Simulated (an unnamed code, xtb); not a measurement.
Pulling on the B1–H2 bond in BH6N (SMILES B.N) (multiplicity 1 held, fragments rigid). Energies count from the point at 1.208 Å.
Geometry at that point (charge 0, multiplicity 1):
```xyz
8

B      0.24111     0.71647     0.54143
H      1.06053     0.26654     1.30683
H      0.69017     1.54277    -0.21704
H     -0.78509     1.06009     1.07862
N     -0.18886    -0.56121    -0.42411
H     -0.58239    -1.31761     0.12826
H      0.61665    -0.92531    -0.92480
H     -0.88340    -0.28034    -1.11029
```

R- and RO- levels are restricted; in cc, def2 and unpolarised 6-31G sets they are followed outwards from rest. U- levels take the lowest unrestricted solution at each point, which mixes spins at long bonds. Active spaces are followed from a long bond inwards. Levels need not reach the same state.

Frozen-core correlation.

Codes used: the unnamed code with Gaussian orbitals; xtb for the GFN methods. Each number belongs to the level named beside it. The GFN methods have no spin term and hold the electronic entropy of 300 K.

Energies in eV.

| R (Å) | GFN2-xTB | U-SCS-MP2/cc-pVDZ | R-CCSD/cc-pVDZ | R-CCSDT/cc-pVDZ | FIC-MRCISD on CASSCF(2,2)/cc-pVDZ | FIC-MRCISD+Q on CASSCF(2,2)/cc-pVDZ |
|---|---|---|---|---|---|---|
| 0.967 | 0.93 | 1.15 | 1.15 | 1.16 | 1.16 | 1.16 |
| 1.087 | 0.14 | 0.26 | 0.26 | 0.26 | 0.27 | 0.26 |
| 1.208 | 0.00 | 0.00 | 0.00 | 0.00 | 0.00 | 0.00 |
| 1.329 | 0.15 | 0.10 | 0.09 | 0.09 | 0.08 | 0.09 |
| 1.450 | 0.42 | 0.38 | 0.37 | 0.37 | 0.36 | 0.37 |
| 1.631 | 0.92 | 0.98 | 0.95 | 0.94 | 0.92 | 0.94 |
| 1.812 | 1.48 | 1.63 | 1.58 | 1.55 | 1.52 | 1.55 |
| 2.114 | 2.37 | 2.88 | 2.54 | 2.49 | 2.44 | 2.48 |
| 2.416 | 3.12 | 3.78 | 3.33 | 3.23 | 3.17 | 3.22 |
| 2.779 | 3.82 | 4.24 | 4.01 | 3.85 | 3.79 | 3.84 |
| 3.262 | 4.41 | 4.45 | 4.57 | 4.31 | 4.23 | 4.29 |
| 3.866 | 4.76 | 4.52 | 4.88 | 4.51 | 4.43 | 4.49 |

Doubts at one or more of the structures used: a spin-contaminated determinant (U-SCS-MP2/cc-pVDZ); a restricted determinant that unrestricted orbitals would lower (R-CCSD/cc-pVDZ, R-CCSDT/cc-pVDZ); other coupled-cluster roots lie near (R-CCSD/cc-pVDZ, R-CCSDT/cc-pVDZ); T1 above 0.05 (R-CCSD/cc-pVDZ, R-CCSDT/cc-pVDZ).
